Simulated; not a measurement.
All-electron atom: the silver ion Ag3+ in [Kr] 4d7 5d1 (not the ground configuration). All-electron calculation, scalar-relativistic Kohn-Sham, exchange-only B88, spin-polarised, spherical densities, point nucleus; open shells are filled with parallel spins first (spin-orbit coupling, left out, can overturn this in heavy ions). Program: a radial shooting solver on a logarithmic mesh with Libxc functionals.

Normalised radial functions P(r) = r R(r), r in bohr:

```
   r/bohr * 4s up, o 4p up (the largest magnitude, 1.23, reaches the edge; | marks zero, & curves that meet)
 0.002235                             o *
 0.003005                             o  *
 0.004008                             o  *
 0.005388                             o   *
 0.007245                             |o   *
  0.00974                             |o   *
  0.01299                             | o   *
  0.01747                             | o   *
  0.02348                             |   o*
  0.03157                             |  * o
  0.04245                            *|      o
  0.05661                        *    |        o
  0.07612                    *        |        o
   0.1023                    *        |     o
   0.1376                         *   o
   0.1835                     o       |     *
   0.2467                o            |             *
   0.3317                  o          |            *
    0.446                            *o
   0.5948           *                 |              o
   0.7997  *                          |                        o
    1.075       *                     |                      o
    1.446                  *          |            o
    1.928                          *  |    o
    2.592                            *|o
    3.485                             &
    4.686                             &
    6.249                             &
    8.402                             &
     11.3                             &
```

4s up: eigenvalue -142.68 eV, 3 radial nodes at r = 0.0391, 0.157, 0.438 bohr, <r> = 0.901 bohr, 90 % of the charge inside 1.30 bohr. 4p up: eigenvalue -105.58 eV, 2 radial nodes at r = 0.139, 0.443 bohr, <r> = 0.978 bohr, 90 % of the charge inside 1.44 bohr.

Timing: the run behind this took 0.29 s (wall time) on one thread (processor not recorded).
